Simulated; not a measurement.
Species: Ra XX. Configuration: [Xe] 4f14 5d1 (the NIST ground configuration).

All-electron calculation, scalar-relativistic Kohn-Sham, BLYP, spin-polarised, spherical densities, finite nucleus; open shells are filled with parallel spins first (spin-orbit coupling, left out, can overturn this in heavy ions); Fermi nuclear charge, rms radius 5.7211 fm. Program: a radial shooting solver on a logarithmic mesh with Libxc functionals.

Energy parts (eV):
total: -675910.10
kinetic: 781097.59
electron-nucleus: -1671238.05
Hartree: 225711.24
exchange-correlation: -11480.89

Orbitals (lengths in bohr, moments of r in powers of bohr; <r^-3> diverges for s and p1/2):
orbital  occ.  eigenvalue (eV)  <r^-3>       <r^4>
1s up       1        -104543.9       -   2.475e-07
1s down     1        -104543.9       -   2.475e-07
2s up       1        -19552.76       -  0.00003459
2s down     1        -19552.52       -  0.00003459
2p up       3        -16549.95   39420  0.00003021
2p down     3        -16549.74   39430  0.00003021
3s up       1        -5153.087       -    0.001224
3s down     1        -5152.987       -    0.001224
3p up       3        -4308.814    9410    0.001415
3p down     3        -4308.705    9410    0.001415
3d up       5        -3524.715    1087    0.001087
3d down     5        -3524.537    1087    0.001087
4s up       1        -1561.423       -     0.02517
4s down     1        -1561.196       -     0.02517
4p up       3        -1283.989    2431     0.03411
4p down     3        -1283.770    2430     0.03409
4d up       5        -987.4376   254.4     0.04303
4d down     5        -987.1741   254.4     0.04297
4f up       7        -667.0131   55.93     0.05114
4f down     7        -666.7130   55.97     0.05093
5s up       1        -614.2293       -      0.4064
5s down     1        -612.8417       -      0.4049
5p up       3        -523.2829   635.9      0.5925
5p down     3        -521.6718   638.3      0.5912
5d up       1        -419.3321   61.82      0.9334
5d down     0        -417.5975   61.97      0.9348
6s up       0        -327.7563       -       3.921
6s down     0        -326.7159       -       3.965
6p up       0        -290.4632   243.4       5.552
6p down     0        -289.7254   240.6       5.616

The highest occupied level is 5d up at -419.33 eV. The spin density at the nucleus is -21.93 e/bohr^3 (1s -0.41, 2s -3.74, 3s 0.15, 4s 3.21, 5s -21.14). The density falls to 0.001 e/bohr^3 at r = 1.79 bohr.

The run behind this took 0.3 s (wall time) on one thread (processor not recorded).
